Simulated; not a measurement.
Consider the ligand exchange at the Si–N bond: `C=N[SiH](O)S` + CH₃SH → `CS[SiH](O)S` + `C=N`.

Computed with an electronic-structure code on PBE0-D4/def2-TZVP structures; ΔE is electronic, products minus reactants. CCSD(T)/CBS is the MP2 limit (def2-TZVPP, def2-QZVPP) plus CCSD(T) − MP2 in def2-TZVPP, frozen cores. This one scheme is used for every species. Functionals use def2-TZVPP. B3LYP here is the variant with VWN-RPA as its local correlation; programs differ in this. Each species was taken in one conformer, which may not be the lowest.

```csv
level,ΔE (kcal/mol),difference from CCSD(T)/CBS
PBE-D4,-5.5,-1.4
r2SCAN-D4,-4.2,-0.1
PBE0-D4,-5.0,-0.9
B3LYP-D4,-3.2,0.9
ωB97X-V,-3.4,0.7
ωB97M-V,-3.4,0.7
B2PLYP,-2.5,1.6
PBE,-4.8,-0.7
r2SCAN,-4.0,0.1
PBE0,-4.3,-0.2
B3LYP,-2.0,2.1
HF/def2-TZVPP,0.1,4.2
MP2/def2-TZVPP,-3.7,0.4
SCS-MP2/def2-TZVPP,-2.8,1.3
CCSD/def2-TZVPP,-2.7,1.4
CCSD(T)/def2-TZVPP,-3.4,0.7
HF/def2-QZVPP,0.4,4.5
MP2/def2-QZVPP,-4.0,0.1
SCS-MP2/def2-QZVPP,-3.1,1.0
HF/CBS(def2),0.4,4.5
MP2/CBS(def2),-4.4,-0.3
CCSD/CBS(def2),-3.4,0.7
CCSD(T)/CBS,-4.1,0
```

Largest T1 diagnostic among the species: 0.013.

The D4 term adds −1.1 kcal/mol with B3LYP and −0.6 kcal/mol with PBE0; it sums over pairs of atoms, weighted by their polarisabilities, and B3LYP, whose exchange is more repulsive, gets the larger term. In def2-TZVPP, CCSD(T) changes the Hartree–Fock value by −3.4 kcal/mol (the triples alone add −0.7 kcal/mol) and MP2 changes it by −3.7 kcal/mol.

CCSD(T)/CBS has its own doubt, a few kJ/mol and more with outer-core shells, so smaller differences from it don't rank the levels.

Wall times of runs on species here (5 to 11 atoms): PBE-D4/def2-TZVPP single point (4 runs), 0.4 to 3.1 s each; r2SCAN-D4/def2-TZVPP single point (4 runs), 0.65 to 6.5 s each; PBE0-D4/def2-TZVP vibrational analysis (3 runs), 7.5 s to 2.2 min each; CCSD(T)/def2-TZVPP single point (4 runs), 1.4 s to 3.3 min each. They ran on 2 to 4 threads of Arm Neoverse V1 or Intel Xeon 6975P-C (where recorded). Some hosts were shared, and the program was a development build.
